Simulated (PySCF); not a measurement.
Match the calculated data to a structure.

All candidates are C8H8O.

| technique | computed result |
| --- | --- |
| Rotational structure | rotational constants A, B, C: 3.686, 1.420, 1.297 GHz [GFN2-xTB] |
| UV, first state | lowest singlet excitation: 4.19 eV (296 nm, f = 0.076) [TDDFT PBE0/def2-SVPD] |
| Triplet | lowest triplet excitation (Tamm–Dancoff): 2.53 eV [TDA PBE0/def2-SVPD] |
| UV, strongest line | among the 8 lowest singlet transitions: S4 at 5.72 eV (217 nm, f = 0.378) [TDDFT PBE0/def2-SVPD] |
| Polarisability | 91.6 au [PBE0/def2-SVPD] |
| Dipole | 1.81 D [PBE0/def2-SVPD] |

The electronic properties come from PySCF, for the isolated species, density fitting. Levels stand in brackets. Isolated species at its GFN2-xTB geometry (one conformer only).

Problem. Which candidate is it?
A. `CC#Cc1c(CC)c1=O`
B. `C=CC1=C[C@@H]2C=C[C@H]1O2`
C. `C#C/C=C(/C#C)OCC`
D. `C#CC#C[C@H](C)C(C)=O`

Solution. B. It is `C=CC1=C[C@@H]2C=C[C@H]1O2`. Numbering: `[CH2:1]=[CH:2][C:3]1=[CH:4][C@@H:5]2[CH:6]=[CH:7][C@H:8]1[O:9]2`. Its formula, C8H8O, gives 5 degrees of unsaturation: 2 rings and 3 π bonds in the structure found. S1 is mainly HOMO→LUMO (weight 0.91); the largest Löwdin shares of the orbital it empties are 0.22 on an alkene CH carbon, 0.17 on the fully substituted alkene carbon, 0.14 on the terminal =CH2 carbon and 0.11 on an alkene CH carbon, of the orbital it fills 0.21 on an alkene CH carbon, 0.18 on the terminal =CH2 carbon, 0.14 on the fully substituted alkene carbon and 0.10 on an alkene CH carbon. The optimised geometry has point group C1 and is an asymmetric top.

The others, at the same levels:
- `C#CC#C[C@H](C)C(C)=O` fails: its computed lowest singlet excitation is 4.37 eV (284 nm, f = 0.011) (against 4.19 eV), lowest triplet excitation (Tamm–Dancoff) is 3.68 eV (against 2.53 eV) and strongest line among the 8 lowest singlet transitions is S8 at 6.34 eV (195 nm, f = 0.318) (against S4 at 5.72 eV).
- `C#C/C=C(/C#C)OCC` fails: its computed lowest singlet excitation is 4.70 eV (264 nm, f = 0.419) (against 4.19 eV), lowest triplet excitation (Tamm–Dancoff) is 2.81 eV (against 2.53 eV) and static isotropic polarisability is 104.7 au (against 91.6 au).
- `CC#Cc1c(CC)c1=O` fails: its computed lowest singlet excitation is 3.45 eV (360 nm, f = 0.000) (against 4.19 eV), lowest triplet excitation (Tamm–Dancoff) is 3.11 eV (against 2.53 eV) and static isotropic polarisability is 104.7 au (against 91.6 au).

Each candidate is one conformer, not necessarily the lowest. The conformers computed, where there is a choice (atom-mapped SMILES and torsion angles):
- `[CH2:1]=[CH:2][C:3]1=[CH:4][C@@H:5]2[CH:6]=[CH:7][C@H:8]1[O:9]2`: C1–C2–C3–C4 173°
- `[CH:1]#[C:2][C:3]#[C:4][C@H:5]([CH3:6])[C:7]([CH3:8])=[O:9]`: C4–C5–C7–C8 -56°
- `[CH:1]#[C:2]/[CH:3]=[C:4](/[C:5]#[CH:6])[O:7][CH2:8][CH3:9]`: C3–C4–O7–C8 6°, C4–O7–C8–C9 79°
- `[CH3:1][C:2]#[C:3][c:4]1[c:5]([CH2:6][CH3:7])[c:8]1=[O:9]`: C4–C5–C6–C7 -175°

Cost: 4 timed runs behind this (TDDFT PBE0/def2-SVPD; inputs of 17 atoms) took 52 s to 1.8 min of wall time each, on one thread of Arm Neoverse V2 (where recorded). Some hosts were shared, so the times are rough.
